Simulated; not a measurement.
All-electron atom: the chlorine ion Cl16+ in 1s1.

Calculated with a radial shooting solver on a logarithmic mesh with Libxc functionals: scalar-relativistic Kohn-Sham, PBE, spin-polarised, spherical densities, finite nucleus; open shells are filled with parallel spins first; Fermi nuclear charge, rms radius 3.3654 fm.

Energy parts (eV):
part                     energy
total                 -3944.494
kinetic                3975.076
electron-nucleus      -7922.339
Hartree                 145.214
exchange-correlation   -142.445

Orbitals (lengths in bohr, moments of r in powers of bohr; <r^-3> diverges for s and p1/2):
orbital  occ.  eigenvalue (eV)  <r^-3>
1s up       1        -3838.398       -

The highest occupied level is 1s up at -3838.4 eV. The electron density at the nucleus is 1753 e/bohr^3 (large components only).

Cost: the run behind this needed 0.03 s of wall time on one thread (processor not recorded).
